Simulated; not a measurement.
Reactions of CH5AlBClO, SMILES `BC[O][AlH][Cl]`.

Calculated with an electronic-structure code (gas phase, PBE0-D4/def2-TZVP geometries, no zero-point term in ΔE). CCSD(T)/CBS adds triple-zeta CCSD(T) − MP2 to the extrapolated MP2 energy (def2 sets, frozen cores). This one scheme is used for every species. Functionals use def2-TZVPP. B3LYP here is the variant with VWN-RPA as its local correlation; programs differ in this. Elements past krypton have def2 core potentials. For I outer-core shells are correlated without core-valence functions, which leaves a few kJ/mol of doubt a bond. Each species was taken in one conformer, which may not be the lowest. Close contacts that the SMILES don't draw, and that count in the energies: I···B 2.50 Å in `BCI`; O···B 1.68 Å in `BCO`.

```json
{"reaction": "`BC[O][AlH][Cl]` + HI → `BCI` + `[OH][AlH][Cl]`", "PBE0-D4 (eV)": "-0.86", "ωB97M-V (eV)": "-0.80", "B3LYP-D4 (eV)": "-0.76", "PBE-D4 (eV)": "-0.90", "CCSD(T)/CBS(def2) (eV)": "-0.96"}
{"reaction": "`BC[O][AlH][Cl]` + `N[SiH]([SiH3])S` → `BN[SiH]([SiH3])S` + `C[O][AlH][Cl]`", "PBE0-D4 (eV)": "-1.47", "ωB97M-V (eV)": "-1.48", "B3LYP-D4 (eV)": "-1.50", "PBE-D4 (eV)": "-1.47", "CCSD(T)/CBS(def2) (eV)": "-1.50"}
{"reaction": "`BC[O][AlH][Cl]` + `OC[SiH2]Cl` → `BOC[SiH2]Cl` + `C[O][AlH][Cl]`", "PBE0-D4 (eV)": "-1.46", "ωB97M-V (eV)": "-1.50", "B3LYP-D4 (eV)": "-1.55", "PBE-D4 (eV)": "-1.46", "CCSD(T)/CBS(def2) (eV)": "-1.54"}
{"reaction": "`BC[O][AlH][Cl]` + `O[SiH2]F` → `B[SiH](O)F` + `C[O][AlH][Cl]`", "PBE0-D4 (eV)": "0.33", "ωB97M-V (eV)": "0.40", "B3LYP-D4 (eV)": "0.35", "PBE-D4 (eV)": "0.32", "CCSD(T)/CBS(def2) (eV)": "0.34"}
{"reaction": "`BC[O][AlH][Cl]` + `OCO` → `BCOCO` + `[OH][AlH][Cl]`", "PBE0-D4 (eV)": "-0.16", "ωB97M-V (eV)": "-0.18", "B3LYP-D4 (eV)": "-0.15", "PBE-D4 (eV)": "-0.16", "CCSD(T)/CBS(def2) (eV)": "-0.19"}
{"reaction": "`BC[O][AlH][Cl]` + `C[SiH2][NH][AlH2]` → `BC[SiH2][NH][AlH2]` + `C[O][AlH][Cl]`", "PBE0-D4 (eV)": "-0.19", "ωB97M-V (eV)": "-0.17", "B3LYP-D4 (eV)": "-0.17", "PBE-D4 (eV)": "-0.18", "CCSD(T)/CBS(def2) (eV)": "-0.20"}
{"reaction": "`BC[O][AlH][Cl]` + `CNC` → `BN(C)C` + `C[O][AlH][Cl]`", "PBE0-D4 (eV)": "-1.65", "ωB97M-V (eV)": "-1.66", "B3LYP-D4 (eV)": "-1.68", "PBE-D4 (eV)": "-1.67", "CCSD(T)/CBS(def2) (eV)": "-1.70"}
{"reaction": "`BC[O][AlH][Cl]` + `OBS` → `SB[O][AlH][Cl]` + `BCO`", "PBE0-D4 (eV)": "-0.07", "ωB97M-V (eV)": "-0.06", "B3LYP-D4 (eV)": "0.00", "PBE-D4 (eV)": "-0.09", "CCSD(T)/CBS(def2) (eV)": "-0.07"}
{"reaction": "`BC[O][AlH][Cl]` + CH₃SH → `C[S][AlH][Cl]` + `BCO`", "PBE0-D4 (eV)": "0.19", "ωB97M-V (eV)": "0.30", "B3LYP-D4 (eV)": "0.41", "PBE-D4 (eV)": "0.13", "CCSD(T)/CBS(def2) (eV)": "0.29"}
{"reaction": "`BC[O][AlH][Cl]` + `FC1C[SiH2]1` → `B[Si@@H]1C[C@H]1F` + `C[O][AlH][Cl]`", "PBE0-D4 (eV)": "-0.07", "ωB97M-V (eV)": "0.07", "B3LYP-D4 (eV)": "-0.03", "PBE-D4 (eV)": "-0.17", "CCSD(T)/CBS(def2) (eV)": "-0.01"}
```

Largest T1 diagnostic: 0.017, for `B[Si@@H]1C[C@H]1F`.

Wall-clock times of runs on species here (2 to 14 atoms): PBE-D4/def2-TZVPP single point (24 runs), 0.4 to 6.5 s each; PBE0-D4/def2-TZVPP single point (24 runs), 0.35 to 8.5 s each; B97M-V/def2-TZVPP single point (16 runs), 0.9 to 20 s each; wB97M-V/def2-TZVPP single point (24 runs), 1.1 to 24 s each; CCSD(T)/def2-TZVPP single point (24 runs), 0.8 s to 13 min each; PBE0-D4/def2-TZVP vibrational analysis (16 runs), 3.6 s to 5 min each. They ran on 2 to 4 threads of various AMD EPYC, Arm Neoverse and Intel Xeon processors (where recorded). Some hosts were shared with other jobs. The program was a development build.
